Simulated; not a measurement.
Reactions of AlH6NSi (`[NH2][AlH][SiH3]`).

Computed with an electronic-structure code on PBE0-D4/def2-TZVP structures; ΔE is electronic, products minus reactants. CCSD(T)/CBS is the MP2 limit (def2-TZVPP, def2-QZVPP) plus CCSD(T) − MP2 in def2-TZVPP, frozen cores. This one scheme is used for every species. Elements past krypton have def2 core potentials. For Sn outer-core shells are correlated without core-valence functions, which leaves a few kJ/mol of doubt a bond. One conformer a species, not always the lowest. Close contacts that the SMILES don't draw, and that count in the energies: H···Al 2.01 Å in `[AlH2][S][AlH][SiH3]`.

Task: Order these by ΔE at CCSD(T)/CBS, lowest first. (An estimate is asked.)
A. `[NH2][AlH][SiH3]` + `CSCS` → `CSCS[SiH3]` + `[NH2][AlH2]`
B. `[NH2][AlH][SiH3]` + `BS` → `B[S][AlH][NH2]` + SiH₄
C. `[NH2][AlH][SiH3]` + `CCCOC` → `CO[CH2][AlH][SiH3]` + `CCN`
D. `[NH2][AlH][SiH3]` + `[AlH2][SH]` → `[AlH2][S][AlH][SiH3]` + NH₃
E. `[NH2][AlH][SiH3]` + CH₃NH₂ → `C[NH][AlH][NH2]` + SiH₄
F. `[NH2][AlH][SiH3]` + `[SnH4]` → `[SiH3][AlH][SnH3]` + NH₃
G. `[NH2][AlH][SiH3]` + `CC=C=N` → `CC([SiH3])=C=N` + `[NH2][AlH2]`
H. `[NH2][AlH][SiH3]` + `BN[SiH3]` → `[SiH3]BN[SiH3]` + `[NH2][AlH2]`

Result: B (-96.6 kJ/mol), E (-80.1 kJ/mol), A (-51.4 kJ/mol), D (-33.2 kJ/mol), G (-11.2 kJ/mol), H (+28.6 kJ/mol), F (+49.3 kJ/mol), C (+173.1 kJ/mol).

Largest T1 diagnostic: 0.015, for `BS`.

Wall times of runs on species here (4 to 15 atoms): PBE0-D4/def2-TZVPP single point (21 runs), 0.45 to 8.5 s each; MP2/def2-QZVPP single point (15 runs), 4.9 to 48 s each; PBE0-D4/def2-TZVP relaxation (21 runs), 2 s to 2.3 min each; PBE0-D4/def2-TZVP vibrational analysis (19 runs), 7.5 s to 4.4 min each. They ran on 2 to 4 threads of various AMD EPYC and Arm Neoverse processors (where recorded). Some hosts were shared, and the program was a development build.
